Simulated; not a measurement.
Two structures of CH5AlClNO, closed shell, reached by relaxing down either side of one saddle point (PBE0-D4/def2-TZVP). Energies are electronic, without zero-point energy. Program: an electronic-structure code. Basis: def2-TZVPP and def2-QZVPP. Cores are frozen in the correlated methods. Extrapolation: Hartree–Fock as exp(−7.88 √X), correlation as X^−2.97. First:

```xyz
10
angstrom
Al -0.7083 1.1151 0.5630
N 0.6708 0.0351 0.4271
C 0.8604 -1.0956 -0.4555
O -2.1082 0.9936 -0.3692
H -2.2655 0.3360 -1.0428
Cl -0.6183 2.6549 1.9695
H 1.4654 0.1892 1.0290
H -0.0216 -1.2338 -1.0861
H 1.0096 -2.0328 0.0933
H 1.7155 -0.9616 -1.1282
```

Second:

```json
{"atom": "Al1", "x (Å)": "-1.2301", "y (Å)": "1.0933", "z (Å)": "0.6137"}
{"atom": "N2", "x (Å)": "0.2944", "y (Å)": "0.3537", "z (Å)": "-0.4475"}
{"atom": "C3", "x (Å)": "0.6439", "y (Å)": "-1.0586", "z (Å)": "-0.1969"}
{"atom": "O4", "x (Å)": "-2.4215", "y (Å)": "1.4526", "z (Å)": "-0.4000"}
{"atom": "H5", "x (Å)": "-0.0920", "y (Å)": "0.4723", "z (Å)": "-1.3835"}
{"atom": "Cl6", "x (Å)": "-0.4841", "y (Å)": "0.9944", "z (Å)": "2.5822"}
{"atom": "H7", "x (Å)": "1.1293", "y (Å)": "0.9305", "z (Å)": "-0.3897"}
{"atom": "H8", "x (Å)": "-0.2501", "y (Å)": "-1.6694", "z (Å)": "-0.3207"}
{"atom": "H9", "x (Å)": "0.9972", "y (Å)": "-1.1581", "z (Å)": "0.8284"}
{"atom": "H10", "x (Å)": "1.4127", "y (Å)": "-1.4106", "z (Å)": "-0.8859"}
```

(1) Which bonds change from the first to the second?

(2) Give the saddle point's structure and its height above each. (Judge from chemistry; the value comes from the calculation.)

T1 diagnostic: at most 0.019.

Results:

(1) CH₅AlClNO ([CH3][NH][Al]([OH])[Cl]) → CH₅N ([CH3][NH2]) + AlClO (still joined by a long Al–N bond); bonds formed: N2–H5; bonds broken: O4–H5; bonds weakened to dative contacts: Al1–N2.

(2) Computed: 2.279 eV above the first and 0.461 eV above the second (CCSD(T) at an estimated basis limit (MP2 extrapolated from triple and quadruple zeta, plus CCSD(T) − MP2 in triple zeta)).
```csv
atom,x (Å),y (Å),z (Å)
Al1,-1.0601,1.0954,0.7353
N2,0.3602,0.3242,-0.2966
C3,0.6967,-1.0973,-0.2735
O4,-1.8720,1.2309,-0.6845
H5,-0.6068,0.6454,-0.9614
Cl6,-1.0058,1.3415,2.7976
H7,1.1730,0.8909,-0.5068
H8,-0.2221,-1.6810,-0.1870
H9,1.3406,-1.3487,0.5728
H10,1.1963,-1.4013,-1.1960
```

Labels in which every atom is bracketed show which atoms are joined, not bond orders.

For scale, one of the runs: CCSD(T)/def2-TZVPP, 247 basis functions, launched by `dft run in.yaml --threads 4 --pin off --events-out ev --progress --plain --max-ram 9574MiB`. Hardware: 4 CPU threads of an AMD EPYC, shared host. Wall time 4.3 min; peak host memory 5 GiB.
